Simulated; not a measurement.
Consider the isomerisation: `F/C=C/C(F)(F)F` → `F/C=C(\F)C(F)F`.

Calculated with an electronic-structure code (gas phase, PBE0-D4/def2-TZVP geometries, no zero-point term in ΔE). CBS: MP2 limit from def2 TZ/QZ plus the TZ coupled-cluster correction, frozen cores. Double bonds are as drawn, so ΔE can hold a change between cis and trans. DFT in def2-TZVPP. One conformer a species, not always the lowest.

| level | ΔE (kJ/mol) | difference from CCSD(T)/CBS |
| --- | --- | --- |
| revPBE-D4 | 68.7 | -8.0 |
| BLYP-D4 | 65.9 | -10.8 |
| ωB97M-V | 78.3 | 1.6 |
| B2PLYP | 75.0 | -1.7 |
| PBE | 69.9 | -6.8 |
| BHLYP | 76.2 | -0.5 |
| HF/def2-SVP | 90.8 | 14.1 |
| CCSD(T)/def2-TZVPP | 78.2 | 1.5 |
| MP2/def2-QZVPP | 80.4 | 3.7 |
| SCS-MP2/def2-QZVPP | 76.6 | -0.1 |
| CCSD(T)/CBS | 76.7 | 0 |

Largest T1 diagnostic among the species: 0.012.

From BLYP to BHLYP (50 % exact exchange), in def2-TZVPP and without D4, ΔE moves by +10.6 kJ/mol. Leaving LDA and LC-ωPBE aside and taking each functional with its dispersion term where it has one, the values, not all of them listed here, spread over 15.3 kJ/mol, from BLYP-D4 to r2SCAN0-D4. LDA lies +6.8 kJ/mol from PBE without D4. At CCSD(T), def2-SVP lies +12.6 kJ/mol from the extrapolated value and def2-TZVPP +1.5 kJ/mol.

CCSD(T)/CBS has its own doubt, a few kJ/mol and more with outer-core shells, so smaller differences from it don't rank the levels.

Wall times of runs on species here (9 atoms): BLYP-D4/def2-TZVPP single point (2 runs), 2.1 to 2.7 s each on 2 to 4 threads; CCSD(T)/def2-TZVPP single point (2 runs), 4.6 s to 5.1 min each on 2 to 4 threads, plus one NVIDIA H100 GPU for one of the runs. The processor was Arm Neoverse V1 (where recorded). Some hosts and some GPUs were shared with other jobs. The program was a development build.
